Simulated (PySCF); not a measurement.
C3H8BN, SMILES C=CB(N)C. Atoms are numbered in the order given.

```xyz
13

B      0.2175     0.2207     0.3658
C      1.3625    -0.0941     1.4136
H      1.3601    -1.1642     1.6862
H      1.3027     0.4952     2.3433
H      2.3507     0.0966     0.9570
C      0.1513    -0.5731    -0.9933
C     -0.9772    -0.8637    -1.6589
H      1.0885    -0.9709    -1.4083
H     -0.9870    -1.4520    -2.5834
H     -1.9595    -0.5381    -1.2943
N     -0.7456     1.2032     0.6330
H     -0.7814     1.7225     1.5021
H     -1.4626     1.4703    -0.0315
```

The structure is a stationary point at B3LYP-D3(BJ)/def2-SVP. This is a generated structure with no PubChem entry under its InChIKey; it may be hypothetical. Other conformers were not sampled.

Two levels are set side by side: PBE/pcSseg-1 (PySCF) and HF/pcSseg-1 (PySCF). GIAO shifts against BF3 (¹¹B), NH3 (¹⁵N), TMS (¹H), TMS (¹³C) at the same level; non-relativistic, no solvent, atoms listed together averaged. Differences are taken from unrounded values.

| quantity | HF | PBE | PBE minus HF |
|---|---|---|---|
| δ(¹¹B) of B1 (ppm) | 30.9 | 27.2 | -3.7 |
| δ(¹³C) of C2 (ppm) | 7.8 | 8.0 | 0.2 |
| δ(¹³C) of C6 (ppm) | 149.9 | 152.0 | 2.1 |
| δ(¹³C) of C7 (ppm) | 138.2 | 133.7 | -4.5 |
| δ(¹H) of H8 (ppm) | 6.54 | 6.79 | 0.25 |
| δ(¹H) of H9, H10 (ppm) | 6.17 | 6.13 | -0.04 |
| δ(¹⁵N) of N11 (ppm) | 87.0 | 110.3 | 23.3 |

Rough cost on one machine, each run with all the roots and properties that it gave: HF against PBE within a factor of 2.
